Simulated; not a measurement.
Results of a calculation; reference values are marked as such.
Ar+, configuration [Ne] 3s2 3p5. Level of theory: scalar-relativistic Kohn-Sham, PW91, spin-unpolarised, spherical densities, point nucleus (a radial shooting solver on a logarithmic mesh with Libxc functionals).

Normalised radial functions P(r) = r R(r), r in bohr:

r,1s,3s,3p
0.003153,0.4558,0.0439,0.0006
0.003555,0.5097,0.0491,0.0008
0.004008,0.5694,0.0549,0.0010
0.004519,0.6355,0.0612,0.0012
0.005095,0.7083,0.0682,0.0015
0.005745,0.7885,0.0759,0.0019
0.006477,0.8765,0.0844,0.0024
0.007303,0.9727,0.0936,0.0030
0.008234,1.0773,0.1036,0.0038
0.009284,1.1907,0.1144,0.0048
0.01047,1.3129,0.1260,0.0060
0.0118,1.4437,0.1383,0.0075
0.01331,1.5827,0.1514,0.0093
0.015,1.7291,0.1650,0.0117
0.01692,1.8818,0.1790,0.0145
0.01907,2.0391,0.1933,0.0181
0.0215,2.1987,0.2074,0.0224
0.02425,2.3579,0.2210,0.0278
0.02734,2.5129,0.2336,0.0343
0.03082,2.6595,0.2446,0.0422
0.03475,2.7927,0.2531,0.0518
0.03918,2.9069,0.2585,0.0632
0.04418,2.9959,0.2595,0.0769
0.04981,3.0535,0.2552,0.0929
0.05616,3.0735,0.2444,0.1116
0.06332,3.0505,0.2259,0.1332
0.0714,2.9804,0.1987,0.1577
0.0805,2.8608,0.1617,0.1852
0.09076,2.6921,0.1145,0.2154
0.1023,2.4775,0.0569,0.2478
0.1154,2.2238,-0.0102,0.2815
0.1291,1.9605,-0.0801,0.3131
0.1455,1.6620,-0.1604,0.3456
0.1641,1.3607,-0.2424,0.3744
0.185,1.0714,-0.3211,0.3971
0.2086,0.8076,-0.3904,0.4105
0.2352,0.5796,-0.4433,0.4113
0.2651,0.3937,-0.4725,0.3962
0.2989,0.2515,-0.4712,0.3619
0.3371,0.1499,-0.4339,0.3063
0.38,0.0827,-0.3575,0.2280
0.4285,0.0418,-0.2419,0.1274
0.4831,0.0192,-0.0912,0.0067
0.5447,0.0079,0.0866,-0.1298
0.6142,0.0029,0.2795,-0.2754
0.6925,0.0009,0.4725,-0.4222
0.7807,0.0002,0.6495,-0.5609
0.8803,0.0001,0.7954,-0.6822
0.9925,0.0000,0.8964,-0.7765
1.119,0.0000,0.9432,-0.8358
1.262,0.0000,0.9334,-0.8555
1.423,0.0000,0.8720,-0.8354
1.604,0.0000,0.7701,-0.7795
1.808,0.0000,0.6429,-0.6953
2.039,0.0000,0.5064,-0.5922
2.299,0.0000,0.3753,-0.4808
2.592,0.0000,0.2607,-0.3713
2.923,0.0000,0.1691,-0.2721
3.295,0.0000,0.1020,-0.1890
3.715,0.0000,0.0571,-0.1241
4.189,0.0000,0.0292,-0.0759
4.723,0.0000,0.0133,-0.0422
5.325,0.0000,0.0053,-0.0212

1s: eigenvalue -3135.7 eV, 0 radial nodes, <r> = 0.0857 bohr, 90 % of the charge inside 0.153 bohr. 3s: eigenvalue -36.752 eV, 2 radial nodes at r = 0.113, 0.515 bohr, <r> = 1.37 bohr, 90 % of the charge inside 2.06 bohr. 3p: eigenvalue -22.184 eV, 1 radial node at r = 0.486 bohr, <r> = 1.55 bohr, 90 % of the charge inside 2.41 bohr.

Cost: the calculation behind this took 0.05 s of wall time on one thread (processor not recorded).
